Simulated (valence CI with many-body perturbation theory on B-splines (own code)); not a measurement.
Values are calculated unless marked as measured or tabulated.
Cm LVIII in three bases

Method: relativistic CI+MBPT: three valence electrons over a frozen Dirac-Fock core [Kr], a basis of 7 s, 7 p, 8 d, 6 f, 4 g, 1 h functions for each j, with the one-electron correlation potential Σ1, the two-electron term Σ2, the three-electron term Σ3, Breit, model QED; selected CI, second order for the rest, scaled by the run's own slope (own B-spline code, finite nucleus).

The last digits are not significant, and no measured levels were compared; by estimate large intervals hold to a few tenths of a per cent, small ones and those within an open d or f shell to about a per cent. The list stops below the first excitations out of the core. Only levels of the ground parity were solved; by the run's estimate the other parity begins above the list, which can be wrong where configurations are misplaced.

The reference run has the lowest level (4d3/2^3) J=3/2 and an ionisation energy of 3595.20 eV. Its largest variational space holds 4849 state functions.

Levels are named by their leading jj configuration (3d3/2^4 stands for four electrons in 3d with j = 3/2), which in mixed levels can hold well under half, so a name can repeat and another be missing. Letters in brackets count levels of one name in rising energy.

Changed runs:
A. basis 6 s, 6 p, 5 d, 5 f, 1 g
B. basis 5 s, 5 p, 4 d, 4 f

Excitation energies of the reference run in cm⁻¹, and shifts in cm⁻¹:

| Level | Reference | A | B |
| --- | --- | --- | --- |
| (4d3/2^2 4d5/2) J=5/2 [a] | 551782 | -197 | -571 |
| (4d3/2^2 4d5/2) J=3/2 | 576425 | -158 | -221 |
| (4d3/2^2 4d5/2) J=9/2 | 599563 | +7.7 | +205 |
| (4d3/2^2 4d5/2) J=7/2 | 601437 | -22 | +98 |
| (4d3/2^2 4d5/2) J=1/2 | 602217 | -82 | +115 |
| (4d3/2^2 4d5/2) J=5/2 [b] | 711488 | +113 | +790 |
| (4d3/2 4d5/2^2) J=7/2 [a] | 1143200 | -203 | -543 |
| (4d3/2 4d5/2^2) J=9/2 | 1168170 | -131 | -230 |
| (4d3/2 4d5/2^2) J=3/2 [a] | 1186840 | -107 | -174 |
| (4d3/2 4d5/2^2) J=1/2 | 1201120 | -50 | +231 |
| (4d3/2 4d5/2^2) J=5/2 [a] | 1202150 | -126 | -63 |
| (4d3/2 4d5/2^2) J=11/2 | 1211190 | +14 | +388 |
| Ionisation energy (eV) | 3595.20 | -0.05 | -0.13 |

Time and hardware: 3 timed runs behind this took 35 to 44 s of wall time each, on one thread of Arm Neoverse V1. The hosts were shared with other jobs.
